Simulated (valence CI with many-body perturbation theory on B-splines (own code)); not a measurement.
# Ladder of approximations for Es LXVII

Computed by configuration interaction combined with many-body perturbation theory (CI+MBPT): five valence electrons over a frozen Dirac-Fock core [Ar] 3d10, radial functions for each j: 9 s, 9 p, 8 d, 6 f, 3 g, 1 h, with the one-electron correlation potential Σ1, the two-electron term Σ2, the three-electron term Σ3, Breit, model QED; selected CI, second order for the rest (own B-spline code, finite nucleus).

The last digits are not significant, and no measured levels were compared; by estimate large intervals hold to a few tenths of a per cent, small ones and those within an open d or f shell to about a per cent. Among the levels kept, up to 540 cm⁻¹ of a level comes from second order outside the variational space, and about a tenth of that is noise between levels of different J, which matters for small intervals.

Each rung adds one term. CI alone is the Dirac-Coulomb CI over the frozen core; QED comes last and gives the full result, which names the levels. Energies are above (4s^2 4p1/2^2 4p3/2) J=3/2 on the same rung, in eV.

Levels are named by their leading jj configuration (3d3/2^4 stands for four electrons in 3d with j = 3/2), which in mixed levels can hold well under half, so a name can repeat and another be missing. Letters in brackets count levels of one name in rising energy.

```
                             Level  CI alone
        (4s^2 4p1/2^2 4d3/2) J=3/2    249.11
        (4s^2 4p1/2^2 4d5/2) J=5/2    354.27
        (4s^2 4p1/2 4p3/2^2) J=3/2    458.58
        (4s^2 4p1/2 4p3/2^2) J=5/2    466.63
        (4s^2 4p1/2 4p3/2^2) J=1/2    477.11
        (4s^2 4p1/2^2 4f5/2) J=5/2    623.84
        (4s 4p1/2^2 4p3/2^2) J=5/2    631.09
        (4s 4p1/2^2 4p3/2^2) J=1/2    654.70
        (4s^2 4p1/2^2 4f7/2) J=7/2    656.64
        (4s 4p1/2^2 4p3/2^2) J=3/2    656.96
(4s^2 4p1/2 4p3/2 4d3/2) J=5/2 [a]    705.99
(4s^2 4p1/2 4p3/2 4d3/2) J=3/2 [a]    707.45
(4s^2 4p1/2 4p3/2 4d3/2) J=1/2 [a]    707.27
    (4s^2 4p1/2 4p3/2 4d3/2) J=7/2    714.70
(4s^2 4p1/2 4p3/2 4d3/2) J=5/2 [b]    738.11
(4s^2 4p1/2 4p3/2 4d3/2) J=3/2 [b]    742.01
```

**Question.** What do these energies become with core correlation, Breit and QED?

**Answer.** (4s^2 4p1/2^2 4d3/2) J=3/2 246.94 (-2.171); (4s^2 4p1/2^2 4d5/2) J=5/2 350.38 (-3.891); (4s^2 4p1/2 4p3/2^2) J=3/2 454.97 (-3.610); (4s^2 4p1/2 4p3/2^2) J=5/2 462.74 (-3.895); (4s^2 4p1/2 4p3/2^2) J=1/2 473.32 (-3.796); (4s^2 4p1/2^2 4f5/2) J=5/2 618.63 (-5.210); (4s 4p1/2^2 4p3/2^2) J=5/2 626.55 (-4.539); (4s 4p1/2^2 4p3/2^2) J=1/2 649.88 (-4.823); (4s^2 4p1/2^2 4f7/2) J=7/2 650.64 (-5.990); (4s 4p1/2^2 4p3/2^2) J=3/2 651.72 (-5.241); (4s^2 4p1/2 4p3/2 4d3/2) J=5/2 [a] 700.04 (-5.948); (4s^2 4p1/2 4p3/2 4d3/2) J=3/2 [a] 701.50 (-5.954); (4s^2 4p1/2 4p3/2 4d3/2) J=1/2 [a] 701.51 (-5.753); (4s^2 4p1/2 4p3/2 4d3/2) J=7/2 708.47 (-6.226); (4s^2 4p1/2 4p3/2 4d3/2) J=5/2 [b] 731.00 (-7.112); (4s^2 4p1/2 4p3/2 4d3/2) J=3/2 [b] 734.63 (-7.376).

**Question.** How does the ionisation energy move along the ladder, and which term matters most?

**Answer.** CI alone 4710.8, + Σ1 4712.5, + Σ2 4713.1, + Σ3 4712.7, + Breit 4708.2, + QED 4707.4 eV. The largest step is Breit, -4.5 eV. NIST lists 4700 ± 40 eV (theoretical).

Time and hardware: the calculation behind this took 3.9 min of wall time on one thread of Intel Xeon Platinum 8488C (Sapphire Rapids). The host was shared with other jobs.
